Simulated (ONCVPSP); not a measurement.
# PBE ONCV dataset for nobelium (No), scalar-relativistic all-electron reference.

- Element: nobelium
- Generator: ONCVPSP 4.0.1
- Type: optimised norm-conserving Vanderbilt (ONCV)
- Functional: PBE
- Relativity: scalar-relativistic
- Frozen core: [Xe] 4f14 5d10
- Valence charge: 24
- Reference configuration: 5f13 6s2 6p6 6d1 7s2
- Partial waves: 6s+7s: rc 1.90 bohr, ncon 4, nbas 7, qcut 5.7 1/bohr, 3 projectors, debl 1.8 Ha; 6p: rc 1.50 bohr, ncon 4, nbas 9, qcut 4.7 1/bohr, 3 projectors, debl 2.7 Ha; 6d: rc 3.85 bohr, ncon 3, nbas 7, qcut 4.3 1/bohr, 3 projectors, debl 4 Ha; 5f: rc 0.90 bohr, ncon 3, nbas 7, qcut 13.1 1/bohr, 3 projectors, debl 3.6 Ha
- Local potential: polynomial inside 0.75 bohr (lpopt 4, dvloc0 0 Ha)
- Core correction: polynomial model core, fcfact 0.75

Q: Estimate the cutoffs (Ha) at which the residual kinetic energy of the hardest occupied pseudo-wave falls to 1 and 0.1 mHa per electron.

A: 102 Ha and 267 Ha.

Q: Does the potential have ghost states?

A: Ghosts flagged at negative energy: s at -298.9 eV, d at -161.6 eV, f at -28118.7 eV; GHOST(+) flagged for p at 26.7 eV, d at 194.5 eV. A true bound ghost makes a file unfit for plane-wave use.

Its largest configuration-test error is -140 meV (5f14 6s2 6p6 6d0 7s2). 1 of 4 tests not solved or not reliable.

Cost: the ONCVPSP run behind this took 14 s of wall time on one thread (processor not recorded).
